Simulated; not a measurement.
**Nudged elastic band run: Cl₃FIn**

input.yaml

```yaml
crystal:
  periodic: [false, false, false]
  atoms:
    - { symbol: In, position_ang: [-0.07136, 0.083092, 0.571531] }
    - { symbol: Cl, position_ang: [0.566821, -1.207748, 2.707316] }
    - { symbol: Cl, position_ang: [1.790979, 0.612047, -0.724243] }
    - { symbol: Cl, position_ang: [-2.178218, -0.519747, -0.218948] }
    - { symbol: F, position_ang: [-0.108223, 1.032355, 2.404343] }
magnetization:
  spin_polarized: true
  initial_magnetization: 1
basis:
  gaussian: { orbitals: def2-SVP }
hamiltonian:
  xc: b3lyp
  dispersion: d4
neb:
  order_check: false
  images: 7
  f_tol: 0.05
  max_iterations: 60
  final_atoms:
    - { symbol: In, position_ang: [-0.08445419, -0.13054275, -0.00801367] }
    - { symbol: Cl, position_ang: [0.12080015, 0.18672379, 2.31545161] }
    - { symbol: Cl, position_ang: [1.76841701, 0.27427088, -1.36558732] }
    - { symbol: Cl, position_ang: [-2.13331152, -0.83829681, -0.86898974] }
    - { symbol: F, position_ang: [0.32854755, 0.5078439, 4.66713812] }
  initial_path:
    images:
      - { positions_ang: [[-0.07136, 0.083092, 0.571531], [0.566821, -1.207748, 2.707316], [1.790979, 0.612047, -0.724243], [-2.178218, -0.519747, -0.218948], [-0.108223, 1.032355, 2.404343]] }
      - { positions_ang: [[-0.07761853, 0.04201074, 0.43075282], [0.46939792, -0.86849364, 2.6991196], [1.79236273, 0.55637475, -0.90753132], [-2.19301465, -0.58003635, -0.40023584], [0.00887153, 0.8501435, 2.91789374]] }
      - { positions_ang: [[-0.08387706, 0.00092948, 0.28997464], [0.37197485, -0.52923928, 2.6909232], [1.79374646, 0.5007025, -1.09081963], [-2.20781131, -0.64032569, -0.58152369], [0.12596606, 0.667932, 3.43144448]] }
      - { positions_ang: [[-0.09013558, -0.04015178, 0.14919646], [0.27455177, -0.18998493, 2.6827268], [1.79513019, 0.44503025, -1.27410795], [-2.22260796, -0.70061504, -0.76281153], [0.24306059, 0.4857205, 3.94499522]] }
      - { positions_ang: [[-0.09639411, -0.08123304, 0.00841828], [0.1771287, 0.14926943, 2.67453041], [1.79651392, 0.389358, -1.45739626], [-2.23740462, -0.76090439, -0.94409937], [0.36015511, 0.303509, 4.45854596]] }
      - { positions_ang: [[-0.09340913, -0.09356047, 0.00431029], [0.16304656, 0.15863302, 2.58476071], [1.78948969, 0.36058622, -1.43444403], [-2.21138134, -0.78025249, -0.92532197], [0.35225322, 0.35459273, 4.510694]] }
      - { positions_ang: [[-0.09042415, -0.1058879, 0.0002023], [0.14896443, 0.16799661, 2.49499101], [1.78246546, 0.33181444, -1.41149179], [-2.18535807, -0.7996006, -0.90654456], [0.34435133, 0.40567645, 4.56284204]] }
      - { positions_ang: [[-0.08743917, -0.11821532, -0.00390569], [0.13488229, 0.1773602, 2.40522131], [1.77544123, 0.30304266, -1.38853955], [-2.15933479, -0.8189487, -0.88776715], [0.33644944, 0.45676017, 4.61499008]] }
      - { positions_ang: [[-0.08445419, -0.13054275, -0.00801367], [0.12080015, 0.18672379, 2.31545161], [1.76841701, 0.27427088, -1.36558732], [-2.13331152, -0.83829681, -0.86898974], [0.32854755, 0.5078439, 4.66713812]] }
```

Command:

```bash
$ dft run input.yaml --threads 4 --pin off --max-ram 5120MiB --backend cpu --events-out ev --progress --plain --runs-dir out
```

Output, in part (warnings, iteration lines, the closing report on the highest movable image, with atoms numbered from 0):

```
NEB end point (image 0): max|allowed force component| = 2.054e-2 eV/Å (the criterion of neb.relax_end_points is 1.000e-2)
NEB end point (image 8): max|allowed force component| = 7.835e-3 eV/Å (the criterion of neb.relax_end_points is 1.000e-2)
NEB iter   1: max|band force component| = 1.021e1 eV/Å  barrier→ = 4.5488 eV  barrier← = 3.1348 eV  Δτ_max = 0.1975 Å  (612 SCF iters)
NEB iter   2: max|band force component| = 5.415e0 eV/Å  barrier→ = 3.2343 eV  barrier← = 1.8203 eV  Δτ_max = 0.1991 Å  (303 SCF iters)
NEB iter   3: max|band force component| = 2.595e0 eV/Å  barrier→ = 2.5964 eV  barrier← = 1.1825 eV  Δτ_max = 0.2000 Å  (315 SCF iters)
NEB iter   4: max|band force component| = 3.085e0 eV/Å  barrier→ = 2.4076 eV  barrier← = 0.9936 eV  Δτ_max = 0.1002 Å  (316 SCF iters)
NEB iter   5: max|band force component| = 2.787e0 eV/Å  barrier→ = 2.1190 eV  barrier← = 0.7050 eV  Δτ_max = 0.1896 Å  (321 SCF iters)
NEB iter   6: max|band force component| = 1.432e0 eV/Å  barrier→ = 1.8416 eV  barrier← = 0.4276 eV  Δτ_max = 0.1010 Å  (391 SCF iters)
NEB iter   7: max|band force component| = 1.095e0 eV/Å  barrier→ = 1.7112 eV  barrier← = 0.2973 eV  Δτ_max = 0.0506 Å  (318 SCF iters)
NEB iter   8: max|band force component| = 9.598e-1 eV/Å  barrier→ = 1.6299 eV  barrier← = 0.2160 eV  Δτ_max = 0.1038 Å  (322 SCF iters)
NEB iter   9: max|band force component| = 1.046e0 eV/Å  barrier→ = 1.5215 eV  barrier← = 0.1076 eV  Δτ_max = 0.1886 Å  (327 SCF iters)
NEB iter  10: max|band force component| = 5.034e-1 eV/Å  barrier→ = 1.4140 eV  barrier← = 0.0000 eV  Δτ_max = 0.1998 Å  (329 SCF iters)
NEB iter  11: max|band force component| = 2.707e-1 eV/Å  barrier→ = 1.3708 eV  barrier← = -0.0432 eV  CI = image 7  Δτ_max = 0.1365 Å  (328 SCF iters)
NEB iter  12: max|band force component| = 1.052e-1 eV/Å  barrier→ = 1.3985 eV  barrier← = -0.0155 eV  CI = image 7  Δτ_max = 0.0786 Å  (338 SCF iters)
NEB iter  13: max|band force component| = 1.019e-1 eV/Å  barrier→ = 1.4077 eV  barrier← = -0.0063 eV  CI = image 7  Δτ_max = 0.1380 Å  (329 SCF iters)
NEB iter  14: max|band force component| = 2.363e-1 eV/Å  barrier→ = 1.3980 eV  barrier← = -0.0160 eV  CI = image 7  Δτ_max = 0.2000 Å  (330 SCF iters)
NEB iter  15: max|band force component| = 1.282e-1 eV/Å  barrier→ = 1.3588 eV  barrier← = -0.0551 eV  CI = image 7  Δτ_max = 0.1495 Å  (337 SCF iters)
NEB iter  16: max|band force component| = 1.731e-1 eV/Å  barrier→ = 1.3847 eV  barrier← = -0.0293 eV  CI = image 7  Δτ_max = 0.2000 Å  (360 SCF iters)
NEB iter  17: max|band force component| = 3.388e-1 eV/Å  barrier→ = 1.3812 eV  barrier← = -0.0327 eV  CI = image 7  Δτ_max = 0.1925 Å  (343 SCF iters)
NEB iter  18: max|band force component| = 3.167e-1 eV/Å  barrier→ = 1.3595 eV  barrier← = -0.0545 eV  CI = image 7  Δτ_max = 0.2000 Å  (316 SCF iters)
NEB iter  19: max|band force component| = 1.366e-1 eV/Å  barrier→ = 1.3188 eV  barrier← = -0.0952 eV  CI = image 7  Δτ_max = 0.1462 Å  (329 SCF iters)
NEB iter  20: max|band force component| = 1.672e-1 eV/Å  barrier→ = 1.3479 eV  barrier← = -0.0661 eV  CI = image 7  Δτ_max = 0.1477 Å  (350 SCF iters)
NEB iter  21: max|band force component| = 1.045e-1 eV/Å  barrier→ = 1.3737 eV  barrier← = -0.0403 eV  CI = image 7  Δτ_max = 0.1363 Å  (354 SCF iters)
NEB iter  22: max|band force component| = 7.888e-2 eV/Å  barrier→ = 1.3992 eV  barrier← = -0.0148 eV  CI = image 7  Δτ_max = 0.0928 Å  (347 SCF iters)
NEB iter  23: max|band force component| = 1.207e-1 eV/Å  barrier→ = 1.4062 eV  barrier← = -0.0078 eV  CI = image 7  Δτ_max = 0.1717 Å  (319 SCF iters)
NEB iter  24: max|band force component| = 1.828e-1 eV/Å  barrier→ = 1.3979 eV  barrier← = -0.0161 eV  CI = image 7  Δτ_max = 0.2000 Å  (347 SCF iters)
NEB iter  25: max|band force component| = 1.198e-1 eV/Å  barrier→ = 1.3642 eV  barrier← = -0.0498 eV  CI = image 7  Δτ_max = 0.1414 Å  (354 SCF iters)
NEB iter  26: max|band force component| = 1.012e-1 eV/Å  barrier→ = 1.3925 eV  barrier← = -0.0215 eV  CI = image 7  Δτ_max = 0.1188 Å  (358 SCF iters)
NEB iter  27: max|band force component| = 7.941e-2 eV/Å  barrier→ = 1.4054 eV  barrier← = -0.0086 eV  CI = image 7  Δτ_max = 0.0698 Å  (349 SCF iters)
NEB iter  28: max|band force component| = 5.549e-2 eV/Å  barrier→ = 1.4090 eV  barrier← = -0.0050 eV  CI = image 7  Δτ_max = 0.0538 Å  (348 SCF iters)
NEB iter  29: max|band force component| = 3.570e-2 eV/Å  barrier→ = 1.4117 eV  barrier← = -0.0023 eV  CI = image 7  Δτ_max = 0.0000 Å  (891 SCF iters)
Total energy: -45448.54479949 eV, -1670.2032152511 hartree
Atom 0 at    -0.087530    -0.115015    -0.006015 Å, force    -0.006086     0.002071    -0.001855 eV/Å
Atom 1 at     0.159087     0.106451     2.325040 Å, force     0.022681    -0.038416     0.001398 eV/Å
Atom 2 at     1.756789     0.305045    -1.370282 Å, force     0.000603     0.007426    -0.002187 eV/Å
Atom 3 at    -2.146093    -0.794960    -0.865558 Å, force    -0.004498     0.006249     0.000277 eV/Å
Atom 4 at     0.317745     0.498479     4.656814 Å, force    -0.012700     0.022670     0.002368 eV/Å
Dipole moment:    -0.039169    -0.040457    -0.395005 e Å
```

It converged. The highest image is an end point: on this band no image between the ends rises above it. A vibrational analysis next to that end finds imaginary modes (81i, 73i cm⁻¹), so it isn't a minimum.

Final band (atoms are numbered from 1 in the order of the input):

```json
{"image": "0", "path coordinate (Å)": "0.00", "energy (kcal/mol)": "0.0", "In1–F5 (Å)": "2.06"}
{"image": "1", "path coordinate (Å)": "0.47", "energy (kcal/mol)": "8.7", "In1–F5 (Å)": "2.40"}
{"image": "2", "path coordinate (Å)": "0.94", "energy (kcal/mol)": "20.6", "In1–F5 (Å)": "2.97"}
{"image": "3", "path coordinate (Å)": "1.41", "energy (kcal/mol)": "25.3", "In1–F5 (Å)": "3.48"}
{"image": "4", "path coordinate (Å)": "1.87", "energy (kcal/mol)": "27.6", "In1–F5 (Å)": "3.91"}
{"image": "5", "path coordinate (Å)": "2.34", "energy (kcal/mol)": "29.3", "In1–F5 (Å)": "4.27"}
{"image": "6", "path coordinate (Å)": "2.81", "energy (kcal/mol)": "31.1", "In1–F5 (Å)": "4.55"}
{"image": "7", "path coordinate (Å)": "3.28", "energy (kcal/mol)": "32.6", "In1–F5 (Å)": "4.72"}
{"image": "8", "path coordinate (Å)": "3.37", "energy (kcal/mol)": "32.6", "In1–F5 (Å)": "4.74"}
```

Run time: 8.9 min on 4 threads of Arm Neoverse V2 (shared host), peak memory 0.38 GiB.
